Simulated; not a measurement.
Correlation energies from several functionals, in hartree. Species: Rf4+ [Rn] 5f14; Sb [Kr] 4d10 5s2 5p3; Hg [Hg]. Method: non-relativistic Kohn-Sham, exchange-only LDA, spin-polarised, spherical densities, point nucleus; computed with a radial shooting solver on a logarithmic mesh with Libxc functionals. Every spin shell is full or empty, so the densities are truly spherical. Functionals are evaluated on that one density, not self-consistently.

PW92: Rf4+ -11.042; Sb -4.8305; Hg -8.3188
VWN5: Rf4+ -11.085; Sb -4.8520; Hg -8.3525
PZ: Rf4+ -11.056; Sb -4.8274; Hg -8.3257
Wigner: Rf4+ -5.4700; Sb -2.6476; Hg -4.3252
Chachiyo: Rf4+ -10.934; Sb -4.7659; Hg -8.2271
PBE: Rf4+ -6.6505; Sb -2.6985; Hg -4.8986
LYP: Rf4+ -5.6488; Sb -2.5528; Hg -4.3429
P86: Rf4+ -7.4358; Sb -3.0616; Hg -5.5063
PW91: Rf4+ -7.1152; Sb -2.9155; Hg -5.2536
AM05: Rf4+ -10.469; Sb -4.5022; Hg -7.8373
TPSS: Rf4+ -6.6471; Sb -2.6986; Hg -4.8970
SCAN: Rf4+ -6.7086; Sb -2.6993; Hg -4.9435
r2SCAN: Rf4+ -6.7079; Sb -2.7161; Hg -4.9593
Tao-Mo: Rf4+ -6.5349; Sb -2.6053; Hg -4.7892

Cost: 3 timed runs behind this needed 0.22 to 0.35 s of wall time each, on one thread (processor not recorded).
